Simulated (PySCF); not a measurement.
Removing the step error of a finite difference

System: strontium atom (Sr), singlet (core potentials on Sr). Level: PySCF with PBE0/def2-TZVP, polarisability. Sums are taken with unrounded values, so a last digit can differ.

Second differences of the energy in a field along z gave a polarisability along z of 204.381 bohr³ at step 0.005 and 211.950 bohr³ at step 0.02 (atomic units).

Q: Extrapolate to zero step.

A: The leading error of a symmetric difference goes as h², so A(h) = A0 + c h². Then c = (211.950 - (204.381))/(0.02² - 0.005²) = 20200 (atomic units) and A0 = 204.381 - c × 0.005² = 203.876 bohr³. The analytic value from the same program and level is 203.565 bohr³: the smaller step missed it by 0.816, the extrapolation by 0.311.
